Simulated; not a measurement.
The iron ion Fe3+, 23 electrons, occupied as [Ar] 3d5. Method: non-relativistic Kohn-Sham, PBE, spin-polarised, spherical densities, point nucleus; open shells are filled with parallel spins first; computed with a radial shooting solver on a logarithmic mesh with Libxc functionals.

Unscreened Slater integrals over Kohn-Sham orbitals (eV). They are taken over the spin-up orbitals.

\begin{tabular}{lr}
integral & value \\ \hline
F0(3d,3d) & 25.745 \\
F2(3d,3d) & 12.080 \\
F4(3d,3d) & 7.5491 \\
F0(3d,3p) & 27.209 \\
F2(3d,3p) & 12.992 \\
G1(3d,3p) & 16.057 \\
G3(3d,3p) & 9.7884 \\
F0(3d,3s) & 27.708 \\
G2(3d,3s) & 12.224 \\
F0(3d,2p) & 35.580 \\
F2(3d,2p) & 6.9060 \\
G1(3d,2p) & 5.1263 \\
G3(3d,2p) & 2.9112 \\
F0(3p,3p) & 29.049 \\
F2(3p,3p) & 14.576 \\
F0(3p,3s) & 29.597 \\
G1(3p,3s) & 19.641 \\
F0(3p,2p) & 39.434 \\
F2(3p,2p) & 7.8687 \\
G0(3p,2p) & 3.0567 \\
G2(3p,2p) & 3.2066 \\
F0(3s,3s) & 30.196 \\
F0(3s,2p) & 40.182 \\
G1(3s,2p) & 3.3057 \\
F0(2p,2p) & 104.87 \\
F2(2p,2p) & 49.438 \\
\end{tabular}

Derived for the open shells (J is the average intra-shell exchange parameter used in DFT+U). 3d: Racah B = F2/49 - 5 F4/441 = 0.1609 eV, C = 35 F4/441 = 0.5991 eV, C/B = 3.72, F4/F2 = 0.625, J = (F2 + F4)/14 = 1.402 eV.

Cost: the run behind this took 0.22 s of wall time on one thread (processor not recorded).
